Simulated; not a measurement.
Reactions of C₂H₄B₂ (`BC1=CB1`).

Program: an electronic-structure code. Geometries: PBE0-D4/def2-TZVP. ΔE: electronic, gas phase. CCSD(T)/CBS adds triple-zeta CCSD(T) − MP2 to the extrapolated MP2 energy (def2 sets, frozen cores). This one scheme is used for every species. One conformer a species, not always the lowest.

Problem. Order these by ΔE at CCSD(T)/CBS, lowest first. (Best estimate.)
A. `BC1=CB1` + `CCN[SiH3]` → `BN([SiH3])CC` + `B1C=C1`
B. `BC1=CB1` + `O[SiH](S)Cl` → `BO[SiH](S)Cl` + `B1C=C1`
C. `BC1=CB1` + H–F → `FC1=CB1` + BH₃
D. `BC1=CB1` + CH₃SH → `BSC` + `B1C=C1`

Solution. A (-92.2 kJ/mol), B (-75.5 kJ/mol), D (-52.7 kJ/mol), C (+146.4 kJ/mol).

Largest T1 diagnostic: 0.014, for `BSC`.

Wall-clock times of runs on species here: PBE0-D4/def2-TZVP vibrational analysis (10 runs), 1.2 s to 7.2 min each. They ran on 2 to 4 threads of various AMD EPYC, Arm Neoverse and Intel Xeon processors (where recorded). Some shared hosts; development build.
